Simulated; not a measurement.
The numbers below are computed, except where a source is named.
Correlation energies from several functionals, in hartree. Species: P [Ne] 3s2 3p3; Mn2+ [Ar] 3d5; Li [He] 2s1; Cd12+ [Kr]. Code: a radial shooting solver on a logarithmic mesh with Libxc functionals. Model: non-relativistic Kohn-Sham, PBE, spin-polarised, spherical densities, point nucleus. Every spin shell is full or empty, so the densities are truly spherical. Functionals are evaluated on that one density, not self-consistently.

functional         P      Mn2+         Li    Cd12+
PW92         -1.1127   -1.9760   -0.15072  -3.7722
VWN5         -1.1184   -1.9860   -0.15140  -3.7886
PZ           -1.1079   -1.9646   -0.15009  -3.7735
Wigner      -0.68831   -1.1257   -0.10418  -1.9654
Chachiyo     -1.0902   -1.9377   -0.14757  -3.7296
PBE         -0.52490   -1.0053  -0.051003  -1.9572
PBEsol      -0.61603   -1.1573  -0.064390  -2.2380
LYP         -0.56727   -1.0332  -0.053766  -1.9083
P86         -0.59554   -1.1363  -0.052195  -2.2657
PW91        -0.57626   -1.0982  -0.057132  -2.1491
OP (B88)    -0.54324  -0.99745  -0.061891  -1.8725
TPSS        -0.53001   -1.0087  -0.049222  -1.9607
r2SCAN      -0.52818   -1.0085  -0.046039  -1.9669
B95         -0.60086   -1.1914  -0.054075  -2.5049
Tao-Mo      -0.47855  -0.94786  -0.034623  -1.8830

Run times: 4 timed runs behind this needed 0.22 to 0.37 s of wall time each, on one thread (processor not recorded).
